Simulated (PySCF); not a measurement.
Radial density of Rn⁶⁰⁺ (radon, charge +60)

UHF, [Ar] 3d8, high-spin 3F determinant. Computed with PySCF 2.14 in an uncontracted even-tempered set (17 s from 17 bohr⁻², ratio 2.5; 13 p from 22 bohr⁻², ratio 2.5; 7 d from 22 bohr⁻², ratio 2.5; 4 f from 86 bohr⁻², ratio 2.7; 3 g from 130 bohr⁻², ratio 2.7), with the spin-free X2C one-electron Hamiltonian (Gaussian nucleus).

```
r (bohr)  4πr²ρ (e/bohr)  4πr²(ρα − ρβ)
  0.0131           116.4         0.0081
  0.0220           106.8         0.1174
  0.0369           149.4         1.0656
  0.0621           136.2         5.8405
   0.104           112.1        14.4210
   0.176           93.24         9.6686
   0.296           7.557         0.7383
   0.497         0.02760         0.0031
```

Densities and radii are taken from the X2C orbitals without a picture-change correction, which distorts them close to the nucleus.

Spin-orbit coupling is strong in this species (close to jj coupling), so the high-spin LS determinant is a model state, not a physical level.
